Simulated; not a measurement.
C$_{5}$H$_{15}$SSi$_{2}$, charge +1, singlet, geometry from GFN2-xTB (a state made from the parent by changing its charge). Base run: the program with MP2/6-31G.

Here is a job for the program.
Input:
```yaml
crystal:
  periodic: [false, false, false]
  atoms:
    - {symbol: C, position_ang: [1.85306372, 2.04858704, -0.15188527]}
    - {symbol: Si, position_ang: [1.93452266, 0.18613151, 0.13532431]}
    - {symbol: C, position_ang: [3.64552364, -0.55117050, 0.37981214]}
    - {symbol: S, position_ang: [0.34185091, -1.10584780, 0.18837470]}
    - {symbol: Si, position_ang: [-1.79152000, -0.07961874, -0.13477463]}
    - {symbol: C, position_ang: [-1.57360711, 0.82085730, -1.79214719]}
    - {symbol: C, position_ang: [-2.84966398, -1.64538971, -0.16182313]}
    - {symbol: C, position_ang: [-1.94541281, 1.01935423, 1.40518948]}
    - {symbol: H, position_ang: [0.86941540, 2.46308422, 0.05697821]}
    - {symbol: H, position_ang: [2.57346791, 2.57042461, 0.47629772]}
    - {symbol: H, position_ang: [2.09902086, 2.28861105, -1.18517101]}
    - {symbol: H, position_ang: [4.30855435, -0.28987968, -0.44350969]}
    - {symbol: H, position_ang: [4.10376620, -0.18207332, 1.29601523]}
    - {symbol: H, position_ang: [3.60216298, -1.63676197, 0.44441097]}
    - {symbol: H, position_ang: [-1.17590050, 0.15670398, -2.55583275]}
    - {symbol: H, position_ang: [-0.91455255, 1.68281394, -1.72558414]}
    - {symbol: H, position_ang: [-2.53434163, 1.18049477, -2.14964821]}
    - {symbol: H, position_ang: [-2.74496372, -2.21023455, 0.76210557]}
    - {symbol: H, position_ang: [-3.90357982, -1.41055740, -0.28521230]}
    - {symbol: H, position_ang: [-2.56258832, -2.30447170, -0.97845242]}
    - {symbol: H, position_ang: [-2.94907270, 1.42908609, 1.47516106]}
    - {symbol: H, position_ang: [-1.76610770, 0.45127496, 2.31498732]}
    - {symbol: H, position_ang: [-1.25635316, 1.86044125, 1.40088767]}
basis:
  gaussian:
    orbitals: 6-31G
total_charge: 1
magnetization: {spin_polarized: false}
correlation: {method: mp2}
```

Variants of this job, named by their change:

| change | basis functions | E (Eh) | MP2 correlation (Eh) | core-seconds (rough) |
|---|---|---|---|---|
| base | 114 | -1173.71352 | -0.60755 | 6 |
| basis = STO-3G | 67 | -1160.49948 | -0.37075 | 2 |
| basis = pcseg-0 | 114 | -1172.11462 | -0.61709 | 3 |
| basis = def2-SV(P) | 154 | -1173.77214 | -0.92576 | 6 |
| basis = 6-31G* | 162 | -1174.21777 | -0.92981 | 6 |
| basis = pc-1 | 199 | -1174.28007 | -1.02451 | 10 |
| basis = pcseg-1 | 199 | -1174.22571 | -1.01682 | 10 |
| basis = cc-pVDZ | 199 | (withheld) | (withheld) | 9 |
| basis = 6-31G** | (withheld) | (withheld) | (withheld) | 9 |
| basis = cc-pV(D+d)Z | (withheld) | (withheld) | (withheld) | 10 |
| basis = 6-311G** | (withheld) | (withheld) | (withheld) | 20 |
| basis = 6-311++G** | 308 | -1174.49561 | -1.08287 | 20 |
| basis = 6-311+G(2d,p) | 330 | -1174.57154 | -1.13952 | 30 |

Problem. Some entries are withheld; supply them.

Solution. 
- basis = cc-pVDZ, E (Eh): -1174.38848
- basis = cc-pVDZ, MP2 correlation (Eh): -1.03573
- basis = 6-31G**, basis functions: 207
- basis = 6-31G**, E (Eh): -1174.33763
- basis = 6-31G**, MP2 correlation (Eh): -1.02293
- basis = cc-pV(D+d)Z, basis functions: 214
- basis = cc-pV(D+d)Z, E (Eh): -1174.40713
- basis = cc-pV(D+d)Z, MP2 correlation (Eh): -1.03764
- basis = 6-311G**, basis functions: 261
- basis = 6-311G**, E (Eh): -1174.48600
- basis = 6-311G**, MP2 correlation (Eh): -1.07739

Totals compare only among sets that treat the same electrons; sets with core potentials leave the core out.
